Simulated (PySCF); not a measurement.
**Computed properties of Ga(H)2(Me)(SH2) (CH7GaS), SMILES S.[CH3][GaH2] (of its parts, which are bonded in the computed structure), neutral, multiplicity 1**

Ga(H)2(Me)(SH2) (CH7GaS), SMILES S.[CH3][GaH2] (of its parts, which are bonded in the computed structure), neutral, multiplicity 1. Geometry: ωB97X-D3(BJ)/def2-SVP. The structure was generated by enumeration; whether it is a known compound was not checked. Other conformers were not sampled. All values are computed for the isolated molecule unless a solvent is named; none is compared with measurement here.

**Structure.** The optimised structure has Cs symmetry. All 24 harmonic modes at ωB97X-D3(BJ)/def2-SVP (PySCF) are real, so it is a minimum.

**Vibrations.** The strongest infrared lines (harmonic, unscaled, degenerate partners summed) lie at 1947 cm⁻¹ (313 km/mol, H 98 %), 742 cm⁻¹ (206 km/mol, H 84 %, C 13 %), 1963 cm⁻¹ (150 km/mol, H 99 %). The softest mode is at 77 cm⁻¹ and the zero-point energy is 42.6 kcal/mol.

**Electronic structure.** r2SCAN/def2-TZVPD (PySCF) places the frontier levels at -6.54 and -1.14 eV, a gap of 5.40 eV, and gives a dipole moment of 3.14 D and a mean polarisability of 72.3 bohr³. PBE/def2-TZVPD (PySCF) at the same geometry gives -6.29 and -1.45 eV, so its gap is 0.56 eV narrower. An orbital gap is neither the optical nor the fundamental gap.

**Excitations.** TDDFT-ωB97X/def2-SVPD (PySCF) has S1 at 6.66 eV (186 nm, f = 0.006, weak); the most intense of the 10 singlets computed lies at 8.14 eV (f = 0.39). T1 (TDA) is at 6.32 eV. TDDFT-PBE/def2-SVPD (PySCF) puts S1 at 5.03 eV. No vertical singlet excitation falls in the visible range (under 3.1 eV).

**NMR.** GIAO shifts at PBE0/pcSseg-1 (PySCF) (non-relativistic, atoms alike by connectivity averaged): ¹³C at -1.2 ppm against TMS; ¹H from 0.1 to 5.0 ppm against TMS.
